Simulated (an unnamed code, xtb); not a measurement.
One start, two levels: Ge2H10Si2 (intended: SMILES [SiH3][SiH]([GeH3])[GeH3]), torsions set: H5-Si1-Si2-Ge3 = 180 deg, Ge4-Si2-Ge3-H9 = 0 deg, Ge3-Si2-Ge4-H12 = 120 deg.

```xyz
14

Si    -1.7564    -1.1432    -0.3728
Si     0.3253    -0.5532     0.1717
Ge     1.3282     0.4613    -1.6470
Ge     0.2558     0.9399     1.9349
H     -2.3977    -1.7890     0.7821
H     -1.7122    -2.0838    -1.5020
H     -2.5173     0.0545    -0.7581
H      1.0934    -1.7449     0.5608
H      1.7257     1.9113    -1.2710
H      2.5952    -0.3399    -2.0407
H      0.3345     0.4810    -2.8363
H     -1.2190     1.1787     2.3473
H      0.9026     2.2792     1.4986
H      1.0420     0.3483     3.1325
```
Charge 0, spin multiplicity 1.

With GFN2-xTB in xtb 6.7.1 the first stationary point (saddle of unresolved order (runs that reach this point disagree; here 26i cm⁻¹); Cs) lies 0.422 eV below the start; after following the imaginary mode down by a further 0.005 eV, the intended bonds are there; point group C1.

What does B3LYP (VWN5)/def2-TZVP, restricted (unnamed code) give from the same start?

The same connectivity: the first stationary point (minimum) lies 0.309 eV below the start; the intended bonds are there; point group Cs.
Bond lengths (Å): Si1–Si2 2.352, Si1–H5 1.484, Si1–H6 1.484, Si1–H7 1.484, Si2–Ge3 2.402, Si2–Ge4 2.402, Si2–H8 1.489, Ge3–H9 1.541, Ge3–H10 1.541, Ge3–H11 1.541, Ge4–H12 1.541, Ge4–H13 1.541, Ge4–H14 1.542; angles (°): Si2–Si1–H5 110.6, Si2–Si1–H6 110.6, Si2–Si1–H7 109.9, H5–Si1–H6 108.7, H5–Si1–H7 108.6, H6–Si1–H7 108.5, Si1–Si2–Ge3 111.1, Si1–Si2–Ge4 111.1, Si1–Si2–H8 108.4, Ge3–Si2–Ge4 110.6, Ge3–Si2–H8 107.7, Ge4–Si2–H8 107.8, Si2–Ge3–H9 110.9, Si2–Ge3–H10 110.9 (the first ones only).  Bonds are judged by distance (1.2 times the sum of covalent radii, 1.32 for bridging hydrogen, 1.5 where pieces are held stiffly; atoms across a flat four-ring of two O, N, S or halogen bridges, and doubly bridged s-block atoms, are not joined).
